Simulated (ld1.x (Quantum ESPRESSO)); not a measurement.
## Rh PAW: all-electron and pseudo phase curves

- Element: Rh (Z = 45)
- Generator: ld1.x (Quantum ESPRESSO) 7.5
- Type: PAW
- Functional: LDA (PZ)
- Relativity: scalar-relativistic
- Frozen core: [Ar] 3d10 4s2
- Valence charge: 15
- Reference configuration: 4p6 4d8 5s0 5p0 (charge +1)
- Partial waves: 5s (bound, empty): rcut 1.70, rcutus 2.15 bohr; 5s channel at -0.15 Ry: rcut 1.70, rcutus 2.15 bohr; 4p (bound): rcut 1.55, rcutus 1.95 bohr; 5p (bound, empty): rcut 1.55, rcutus 1.95 bohr; 4d (bound): rcut 1.40, rcutus 1.80 bohr; 4d channel at -0.45 Ry: rcut 1.40, rcutus 1.80 bohr
- Local potential: all-electron potential smoothed inside 1.80 bohr (lloc = -1)
- Core correction: Bessel-smoothed model core, default radius (core density twice the valence density)
- Augmentation charge: BESSEL, radius 1.15 bohr

The phase is arctan(r·u′/u) with u = r·R(r), unwrapped; energies in Ry, scanned from -6 to 5 Ry. A pole is an energy at which the radial function vanishes at the test radius. The pseudo phase is shifted by a multiple of π to meet the all-electron one at the reference energy, and phase errors are pseudo minus all-electron; the curves can meet again beyond the range given. Levels narrower than the energy grid can be missing from the lists of poles.

```json
{"channel": "s", "radius (bohr)": "2.34", "reference energy (Ry)": "-0.82", "poles, all-electron": "2.87", "poles, pseudo": "2.77", "unbroken range about the reference energy with phases within 0.05 rad": "the whole range", "phase error 1 Ry above the reference energy (rad)": "-0.002"}
{"channel": "p", "radius (bohr)": "2.34", "reference energy (Ry)": "-0.47", "poles, all-electron": "-4.18, 4.36", "poles, pseudo": "-4.18, 2.27", "unbroken range about the reference energy with phases within 0.05 rad": "below 0.3", "phase error 1 Ry above the reference energy (rad)": "-0.111"}
{"channel": "d", "radius (bohr)": "2.34", "reference energy (Ry)": "-1.02", "poles, all-electron": "-0.49", "poles, pseudo": "-0.49", "unbroken range about the reference energy with phases within 0.05 rad": "below 2.6", "phase error 1 Ry above the reference energy (rad)": "-0.000"}
```

The ghost test of this file was not conclusive. Its overlap operator is not positive definite in a basis up to 400 Ry (lowest eigenvalue s -0.12, p -0.06), so the file is unfit for use: the generalised eigenproblem breaks down once the basis is large enough, and its test numbers describe a broken file.

Phases in the d channel:

```csv
E (Ry),all-electron,pseudo
-6.00,1.386,1.386
-5.48,1.376,1.376
-4.96,1.363,1.364
-4.44,1.349,1.349
-3.92,1.330,1.330
-3.40,1.304,1.304
-2.88,1.266,1.266
-2.36,1.202,1.202
-1.84,1.051,1.051
-1.32,0.237,0.237
-0.80,-1.382,-1.382
-0.28,-1.642,-1.642
0.24,-1.753,-1.753
0.76,-1.844,-1.844
1.28,-1.957,-1.956
1.80,-2.143,-2.138
2.32,-2.546,-2.523
2.84,-3.389,-3.327
3.36,-4.060,-4.014
3.88,-4.343,-4.313
4.40,-4.480,-4.457
4.92,-4.561,-4.540
```

The run behind this took 1.1 s (wall time) on one thread (processor not recorded).
